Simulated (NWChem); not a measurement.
|  | SMILES | formula | geometry optimised at |
|---|---|---|---|
| A | OB(C#C)O | C2H3BO2 | PBE0/def2-SVP |
| B | BOCC | C2H7BO | PBE0/def2-SVP |
| C | FC(F)=C[SiH3] | C2H4F2Si | PBE-D3(BJ)/def2-SVP |
| D | C[SiH](O)O | CH6O2Si | PBE0/def2-SVP |

Problem. Rank by dipole moment, lowest first, as NWChem gives it at PBE0/6-31G*. Flexible species stand in one conformer each, which need not be the lowest.

Solution. C (0.69 D), B (1.83 D), D (2.15 D), A (2.81 D)
